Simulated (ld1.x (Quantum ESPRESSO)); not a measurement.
**How hard is this hafnium ultrasoft potential?**

```json
{
  "Element": "hafnium (Hf)",
  "Generator": "ld1.x (Quantum ESPRESSO) 7.5",
  "Type": "ultrasoft",
  "Functional": "LDA (PZ)",
  "Relativity": "scalar-relativistic",
  "Frozen core": "[Xe] 4f14",
  "Valence charge": "4",
  "Reference configuration": "5d3 6s1 6p0",
  "Partial waves": "6s (bound): rcut 2.45, rcutus 2.85 bohr; 6s channel at 2.35 Ry: rcut 2.45, rcutus 2.85 bohr; 6p (bound, empty): rcut 3.60, rcutus 3.95 bohr; 6p channel at 3.45 Ry: rcut 3.60, rcutus 3.95 bohr; 5d (bound): rcut 1.70, rcutus 2.35 bohr; 5d channel at 2.7 Ry: rcut 1.70, rcutus 2.35 bohr",
  "Local potential": "all-electron potential smoothed inside 2.55 bohr (lloc = -1)",
  "Core correction": "none",
  "Augmentation charge": "PSQ, radius 1.20 bohr"
}
```

The pseudo-atom Hamiltonian at the reference potential is diagonalised in spherical Bessel functions j_l(qr) that vanish at 20 bohr, with q² up to the cutoff. All-electron valence levels (Ry): 6s -0.3612, 6p -0.1001, 5d -0.1585.

**Question.** How do the lowest levels (Ry) of each channel move with the cutoff, and are there ghosts?

**Answer.**

```
cutoff (Ry)     s #1     s #2     p #1    p #2     d #1    d #2    f #1  Σ f·Δε (mRy)
          8  -0.3611  -0.0044  -0.1000  0.0439  -0.1150  0.0548  0.0993         130.5
         10  -0.3612  -0.0044  -0.1000  0.0439  -0.1379  0.0532  0.0993          61.6
         12  -0.3612  -0.0044  -0.1000  0.0439  -0.1501  0.0524  0.0993          25.2
         15  -0.3612  -0.0044  -0.1000  0.0439  -0.1556  0.0521  0.0993           8.6
         18  -0.3612  -0.0044  -0.1000  0.0439  -0.1581  0.0519  0.0993           1.1
         21  -0.3612  -0.0044  -0.1000  0.0439  -0.1583  0.0518  0.0993           0.6
         25  -0.3612  -0.0044  -0.1000  0.0439  -0.1583  0.0518  0.0993           0.5
         30  -0.3612  -0.0044  -0.1000  0.0439  -0.1584  0.0518  0.0993           0.2
        400  -0.3612  -0.0044  -0.1000  0.0439  -0.1585  0.0518  0.0993           0.0
```

Result: no extra level below or beside the all-electron valence levels (s, p, d, f tested); 10 mRy is reached at 15 Ry and 1 mRy at 21 Ry.

Test run stopped at test 1 of 9 (negative rho).

Timing: the run behind this took 1 s of wall time on one thread (processor not recorded).
